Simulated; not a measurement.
Values are calculated unless marked as measured or tabulated.
Species: Lr XXVIII. Configuration: [Xe] 4f14 5d8. Level of theory: non-relativistic Kohn-Sham, LDA (Slater exchange, Perdew-Wang correlation), spin-unpolarised, spherical densities, point nucleus; relativity is left out, which matters for an element this heavy (a radial shooting solver on a logarithmic mesh with Libxc functionals).

Unscreened Slater integrals over Kohn-Sham orbitals (hartree).

integral,value
"F0(5d,5d)",1.4145
"F2(5d,5d)",0.75196
"F4(5d,5d)",0.52073
"F0(5d,5p)",1.4406
"F2(5d,5p)",0.76966
"G1(5d,5p)",0.97678
"G3(5d,5p)",0.62615
"F0(5d,5s)",1.4532
"G2(5d,5s)",0.76360
"F0(5d,4f)",1.7710
"F2(5d,4f)",0.52368
"F4(5d,4f)",0.26310
"G1(5d,4f)",0.14470
"G3(5d,4f)",0.15718
"G5(5d,4f)",0.13402
"F0(5p,5p)",1.4691
"F2(5p,5p)",0.79301
"F0(5p,5s)",1.4826
"G1(5p,5s)",1.0284
"F0(5p,4f)",1.8195
"F2(5p,4f)",0.55737
"G2(5p,4f)",0.15244
"G4(5p,4f)",0.14715
"F0(5s,5s)",1.4968
"F0(5s,4f)",1.8446
"G3(5s,4f)",0.15419
"F0(4f,4f)",3.2094
"F2(4f,4f)",1.6915
"F4(4f,4f)",1.1014
"F6(4f,4f)",0.80500

Derived for the open shells (J is the average intra-shell exchange parameter used in DFT+U). 5d: Racah B = F2/49 - 5 F4/441 = 0.009442 hartree, C = 35 F4/441 = 0.04133 hartree, C/B = 4.38, F4/F2 = 0.692, J = (F2 + F4)/14 = 0.09091 hartree.

Time and hardware: the run behind this needed 0.1 s of wall time on one thread (processor not recorded).
